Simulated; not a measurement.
Reactions of CH₉BGeSi (`B[CH]([SiH3])[GeH3]`).

Program: an electronic-structure code. Geometries: PBE0-D4/def2-TZVP. ΔE: electronic, gas phase. CCSD(T)/CBS is the MP2 limit (def2-TZVPP, def2-QZVPP) plus CCSD(T) − MP2 in def2-TZVPP, frozen cores. This one scheme is used for every species. DFT in def2-TZVPP. def2 core potentials past Kr. For Ga, Ge, Y outer-core shells are correlated without core-valence functions, which leaves a few kJ/mol of doubt a bond. Scalar relativity is left out up to krypton. Each species was taken in one conformer, which may not be the lowest.

```json
{"reaction": "`B[CH]([SiH3])[GeH3]` + `O[SiH](O)O` → `O[SiH](O)[O][GeH3]` + `BC[SiH3]`", "HF/CBS(def2) (kJ/mol)": "-65", "MP2/CBS(def2) (kJ/mol)": "-26", "CCSD/CBS(def2) (kJ/mol)": "-33", "PBE0-D4 (kJ/mol)": "-30"}
{"reaction": "`B[CH]([SiH3])[GeH3]` + `NC(N)(F)F` → `NC(F)(F)N[SiH3]` + `B[CH2][GeH3]`", "HF/CBS(def2) (kJ/mol)": "-47", "MP2/CBS(def2) (kJ/mol)": "-32", "CCSD/CBS(def2) (kJ/mol)": "-34", "PBE0-D4 (kJ/mol)": "-29"}
{"reaction": "`B[CH]([SiH3])[GeH3]` + CH₃OH → `BC([SiH3])OC` + GeH₄", "HF/CBS(def2) (kJ/mol)": "107", "MP2/CBS(def2) (kJ/mol)": "120", "CCSD/CBS(def2) (kJ/mol)": "112", "PBE0-D4 (kJ/mol)": "93"}
{"reaction": "`B[CH]([SiH3])[GeH3]` + `CCN` → `CC[NH][GeH3]` + `BC[SiH3]`", "HF/CBS(def2) (kJ/mol)": "-13", "MP2/CBS(def2) (kJ/mol)": "7", "CCSD/CBS(def2) (kJ/mol)": "4", "PBE0-D4 (kJ/mol)": "6"}
{"reaction": "`B[CH]([SiH3])[GeH3]` + H₂O → `O[CH]([SiH3])[GeH3]` + BH₃", "HF/CBS(def2) (kJ/mol)": "141", "MP2/CBS(def2) (kJ/mol)": "179", "CCSD/CBS(def2) (kJ/mol)": "166", "PBE0-D4 (kJ/mol)": "167"}
{"reaction": "`B[CH]([SiH3])[GeH3]` + `C[O][Ga]([OH])[SH]` → `C[O][Ga]([SH])[O][SiH3]` + `B[CH2][GeH3]`", "HF/CBS(def2) (kJ/mol)": "-121", "MP2/CBS(def2) (kJ/mol)": "-84", "CCSD/CBS(def2) (kJ/mol)": "-90", "PBE0-D4 (kJ/mol)": "-80"}
{"reaction": "`B[CH]([SiH3])[GeH3]` + H–F → `BC(F)[SiH3]` + GeH₄", "HF/CBS(def2) (kJ/mol)": "92", "MP2/CBS(def2) (kJ/mol)": "148", "CCSD/CBS(def2) (kJ/mol)": "126", "PBE0-D4 (kJ/mol)": "111"}
{"reaction": "`B[CH]([SiH3])[GeH3]` + `C[N](C)[Y]([OH])[OH]` → `C[N](C)[Y]([OH])[O][SiH3]` + `B[CH2][GeH3]`", "HF/CBS(def2) (kJ/mol)": "-136", "MP2/CBS(def2) (kJ/mol)": "-99", "CCSD/CBS(def2) (kJ/mol)": "-105", "PBE0-D4 (kJ/mol)": "-96"}
{"reaction": "`B[CH]([SiH3])[GeH3]` + `O[SiH2]S` → `O[SiH2][S][GeH3]` + `BC[SiH3]`", "HF/CBS(def2) (kJ/mol)": "-58", "MP2/CBS(def2) (kJ/mol)": "-42", "CCSD/CBS(def2) (kJ/mol)": "-43", "PBE0-D4 (kJ/mol)": "-49"}
{"reaction": "`B[CH]([SiH3])[GeH3]` + `CC(O)O` → `CC(O)O[SiH3]` + `B[CH2][GeH3]`", "HF/CBS(def2) (kJ/mol)": "-90", "MP2/CBS(def2) (kJ/mol)": "-63", "CCSD/CBS(def2) (kJ/mol)": "-67", "PBE0-D4 (kJ/mol)": "-58"}
```

**Question.** Give the CCSD(T)/CBS values in the same order. (Best estimate.)

**Answer.** The calculation gave: -29, -32, 109, 6, 169, -86, 129, -101, -41, -64 kJ/mol.

Largest T1 diagnostic: 0.014, for `C[O][Ga]([OH])[SH]`.

Wall-clock times of runs on species here (2 to 17 atoms): PBE0-D4/def2-TZVPP single point (25 runs), 0.15 to 9.6 s each on 2 to 4 threads, plus one NVIDIA H100 GPU for 3 of the runs; CCSD(T)/def2-QZVPP single point (5 runs), 0.75 to 87 s each on 2 threads; MP2/def2-QZVPP single point (20 runs), 4.7 to 61 s each on 2 to 4 threads, plus one NVIDIA H100 GPU for 6 of the runs; PBE0-D4/def2-TZVP relaxation (25 runs), 0.76 s to 2.3 min each on 2 to 4 threads, plus one NVIDIA H100 GPU for 6 of the runs; CCSD(T)/def2-TZVPP single point (25 runs), 0.25 s to 7.5 min each on 2 to 4 threads, plus one NVIDIA H100 GPU for 6 of the runs; PBE0-D4/def2-TZVP vibrational analysis (15 runs), 0.8 s to 2.2 min each on 2 threads, plus one NVIDIA H100 GPU for 2 of the runs. They ran on various AMD EPYC, Arm Neoverse and Intel Xeon processors (where recorded). Some hosts and some GPUs were shared, so the times are rough. The program was a development build.
